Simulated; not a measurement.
Molecular dynamics of CH5SSb

The input (input.yaml):

```yaml
crystal:
  periodic: [false, false, false]
  atoms:
    - { symbol: C, position_ang: [-0.837233, 0.877493, -0.411404] }
    - { symbol: Sb, position_ang: [1.237883, 0.487208, -1.060956] }
    - { symbol: S, position_ang: [1.632099, -1.306443, 1.134117] }
    - { symbol: H, position_ang: [-0.877799, 1.448018, 0.527355] }
    - { symbol: H, position_ang: [-1.442914, -0.037457, -0.33806] }
    - { symbol: H, position_ang: [-1.267649, 1.504021, -1.212185] }
    - { symbol: H, position_ang: [1.324589, -1.715941, -0.174983] }
    - { symbol: H, position_ang: [0.323223, -1.314099, 1.480317] }
basis:
  gaussian: { orbitals: def2-SVP }
hamiltonian:
  xc: b3lyp
md:
  timestep: 0.5
  n_steps: 200
  ensemble: nve
  temperature: 300.0
  initial_velocities: maxwell_boltzmann
  seed: 5949
```

Launched with:

```bash
$ dft run input.yaml --threads 2 --pin off --max-ram 3072MiB --backend cpu --events-out ev --progress --plain --runs-dir out
```

It starts at the highest image of a converged band. Of that band: The profile has 2 maxima (images 5, 8) with wells between them (image 6): this band takes more than one step, which may be the mechanism or a detour left from its start path. A vibrational analysis at the climbing image gives one clearly imaginary mode, 257i cm⁻¹: a first-order saddle point.

Output, in part (one step line in 7, the closing report, with atoms numbered from 0):

```
md step     0: t =     0.00 fs  T =   300.0 K  F+E_penalty+E_count = -18488.47741260 eV  E_kin = 0.232668 eV  conserved = -18488.24474460 eV  (28 SCF iters)
md step     7: t =     3.50 fs  T =   198.8 K  F+E_penalty+E_count = -18488.39815178 eV  E_kin = 0.154177 eV  conserved = -18488.24397455 eV  (27 SCF iters)
md step    14: t =     7.00 fs  T =   152.5 K  F+E_penalty+E_count = -18488.36252705 eV  E_kin = 0.118290 eV  conserved = -18488.24423682 eV  (26 SCF iters)
md step    21: t =    10.50 fs  T =   167.2 K  F+E_penalty+E_count = -18488.37429503 eV  E_kin = 0.129687 eV  conserved = -18488.24460839 eV  (34 SCF iters)
md step    28: t =    14.00 fs  T =   111.8 K  F+E_penalty+E_count = -18488.33069901 eV  E_kin = 0.086730 eV  conserved = -18488.24396926 eV  (27 SCF iters)
md step    35: t =    17.50 fs  T =   110.2 K  F+E_penalty+E_count = -18488.32981158 eV  E_kin = 0.085436 eV  conserved = -18488.24437538 eV  (33 SCF iters)
md step    42: t =    21.00 fs  T =   139.0 K  F+E_penalty+E_count = -18488.35221397 eV  E_kin = 0.107775 eV  conserved = -18488.24443924 eV  (26 SCF iters)
md step    49: t =    24.50 fs  T =   170.5 K  F+E_penalty+E_count = -18488.37625375 eV  E_kin = 0.132204 eV  conserved = -18488.24405009 eV  (25 SCF iters)
md step    56: t =    28.00 fs  T =   207.2 K  F+E_penalty+E_count = -18488.40518507 eV  E_kin = 0.160692 eV  conserved = -18488.24449312 eV  (34 SCF iters)
md step    63: t =    31.50 fs  T =   188.3 K  F+E_penalty+E_count = -18488.39046312 eV  E_kin = 0.146058 eV  conserved = -18488.24440520 eV  (33 SCF iters)
md step    70: t =    35.00 fs  T =   161.4 K  F+E_penalty+E_count = -18488.36919386 eV  E_kin = 0.125155 eV  conserved = -18488.24403845 eV  (27 SCF iters)
md step    77: t =    38.50 fs  T =   180.8 K  F+E_penalty+E_count = -18488.38473861 eV  E_kin = 0.140259 eV  conserved = -18488.24447940 eV  (33 SCF iters)
md step    84: t =    42.00 fs  T =   155.2 K  F+E_penalty+E_count = -18488.36469765 eV  E_kin = 0.120406 eV  conserved = -18488.24429213 eV  (33 SCF iters)
md step    91: t =    45.50 fs  T =   125.4 K  F+E_penalty+E_count = -18488.34139906 eV  E_kin = 0.097287 eV  conserved = -18488.24411161 eV  (29 SCF iters)
md step    98: t =    49.00 fs  T =   105.8 K  F+E_penalty+E_count = -18488.32641925 eV  E_kin = 0.082034 eV  conserved = -18488.24438509 eV  (29 SCF iters)
md step   105: t =    52.50 fs  T =    98.0 K  F+E_penalty+E_count = -18488.32030352 eV  E_kin = 0.076042 eV  conserved = -18488.24426131 eV  (26 SCF iters)
md step   112: t =    56.00 fs  T =   146.2 K  F+E_penalty+E_count = -18488.35754935 eV  E_kin = 0.113362 eV  conserved = -18488.24418761 eV  (34 SCF iters)
md step   119: t =    59.50 fs  T =   192.5 K  F+E_penalty+E_count = -18488.39364648 eV  E_kin = 0.149268 eV  conserved = -18488.24437848 eV  (32 SCF iters)
md step   126: t =    63.00 fs  T =   202.9 K  F+E_penalty+E_count = -18488.40158935 eV  E_kin = 0.157388 eV  conserved = -18488.24420109 eV  (32 SCF iters)
md step   133: t =    66.50 fs  T =   283.9 K  F+E_penalty+E_count = -18488.46436527 eV  E_kin = 0.220190 eV  conserved = -18488.24417525 eV  (34 SCF iters)
md step   140: t =    70.00 fs  T =   378.4 K  F+E_penalty+E_count = -18488.53789149 eV  E_kin = 0.293440 eV  conserved = -18488.24445160 eV  (33 SCF iters)
md step   147: t =    73.50 fs  T =   344.3 K  F+E_penalty+E_count = -18488.51139127 eV  E_kin = 0.267063 eV  conserved = -18488.24432868 eV  (34 SCF iters)
md step   154: t =    77.00 fs  T =   272.3 K  F+E_penalty+E_count = -18488.45524578 eV  E_kin = 0.211189 eV  conserved = -18488.24405684 eV  (33 SCF iters)
md step   161: t =    80.50 fs  T =   272.7 K  F+E_penalty+E_count = -18488.45579762 eV  E_kin = 0.211507 eV  conserved = -18488.24429052 eV  (34 SCF iters)
md step   168: t =    84.00 fs  T =   245.7 K  F+E_penalty+E_count = -18488.43502618 eV  E_kin = 0.190567 eV  conserved = -18488.24445908 eV  (33 SCF iters)
md step   175: t =    87.50 fs  T =   132.0 K  F+E_penalty+E_count = -18488.34629748 eV  E_kin = 0.102361 eV  conserved = -18488.24393692 eV  (27 SCF iters)
md step   182: t =    91.00 fs  T =   146.8 K  F+E_penalty+E_count = -18488.35813403 eV  E_kin = 0.113865 eV  conserved = -18488.24426919 eV  (26 SCF iters)
md step   189: t =    94.50 fs  T =   210.7 K  F+E_penalty+E_count = -18488.40774069 eV  E_kin = 0.163433 eV  conserved = -18488.24430743 eV  (33 SCF iters)
md step   196: t =    98.00 fs  T =   231.6 K  F+E_penalty+E_count = -18488.42365568 eV  E_kin = 0.179638 eV  conserved = -18488.24401726 eV  (33 SCF iters)
md step   200: t =   100.00 fs  T =   265.7 K  F+E_penalty+E_count = -18488.45035556 eV  E_kin = 0.206076 eV  conserved = -18488.24427923 eV  (29 SCF iters)
Total energy: -18488.45057763 eV, -679.4380268059 hartree
Atom 0 at    -0.795567     0.799110    -0.317915 Å, force     0.047961    -0.652559     0.229340 eV/Å
Atom 1 at     1.243472     0.500632    -1.073114 Å, force     0.271976    -0.338706     0.279912 eV/Å
Atom 2 at     1.581868    -1.289197     1.095385 Å, force     0.407394    -0.044047     0.124311 eV/Å
Atom 3 at    -0.850562     1.222330     0.717387 Å, force    -0.192995    -0.133483    -0.807830 eV/Å
Atom 4 at    -1.353087    -0.144363    -0.454211 Å, force     0.015901     0.066600     0.446368 eV/Å
Atom 5 at    -1.213322     1.427039    -1.103833 Å, force    -0.276031     0.757672     0.030139 eV/Å
Atom 6 at     1.541884    -2.671768     1.044903 Å, force    -0.235510     0.368733    -0.264264 eV/Å
Atom 7 at     0.360549    -1.184745     1.664687 Å, force    -0.038696    -0.024208    -0.037976 eV/Å
Dipole moment:    -0.209273    -0.463572     0.419502 e Å
```

All steps were run. The conserved energy stayed within 0.12 meV per atom of its start (net change 0.058 meV per atom), so the integration is sound. A run of 0.1 ps of so small a system gives no equilibrium averages. The orbitals stay closed-shell, which can raise the energy where a bond breaks towards radicals; this wasn't checked here.

The step under study would form S3–H7 and break Sb2–H7. These pairs go: S3–H7 1.41 → 1.38 Å, Sb2–H7 2.38 → 3.83 Å. In the last frame they stand as after the step (other bonds may differ from the relaxed reactants and products). It ends as one piece, CH5SSb. Pairs count as bonded within 1.25 times the sum of covalent radii (0.12 Å more for H–H).

Last frame:

```xyz
8
Properties=species:S:1:pos:R:3
C -0.796 0.799 -0.318
Sb 1.244 0.501 -1.073
S 1.582 -1.289 1.095
H -0.851 1.222 0.717
H -1.353 -0.144 -0.454
H -1.213 1.427 -1.104
H 1.542 -2.672 1.045
H 0.360 -1.185 1.665
```

Time of the run: 2.7 min on 2 threads of AMD EPYC 9R45 96-Core Processor (Zen 5), on a shared host, peak memory 0.19 GiB.
